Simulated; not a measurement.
A geometry relaxed with PBE0-D3(BJ)/def2-TZVP run with an electronic-structure code, charge 0, multiplicity 3:

```xyz
4

O     -0.8724    -0.1179     0.3856
Si     0.6101     0.5782     0.1535
H     -1.4723    -0.1063    -0.3636
H      1.7347    -0.3539    -0.1754
```

Problem. Write the SMILES and the bond lengths and angles.

Solution. `O[SiH]`
Bonds (Å): O1–Si2 1.654, O1–H3 0.960, Si2–H4 1.497. Bond angles (°): Si2–O1–H3 116.5, O1–Si2–H4 116.2.
